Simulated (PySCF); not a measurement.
B₂H₄O, SMILES BOB. Heavy atoms are numbered as in [O:1]([BH2:2])[BH2:5]. Hydrogens are named by the atom that carries them.

Geometry optimised at B3LYP-D3(BJ)/def2-TZVP.

These are PBE/def2-TZVPD (PySCF) values and carry that method's errors.

ESP charges are fitted to the potential on shells at 1.4 to 2.0 van der Waals radii. Atomic charges (e), one atom of each kind:

```tsv
atom	ESP fit	meta-Löwdin	IAO
O1	-0.05	-0.22	-0.26
B2 (BH2)	0.16	0.09	0.12
H on B2	-0.07	0.01	0.01
```
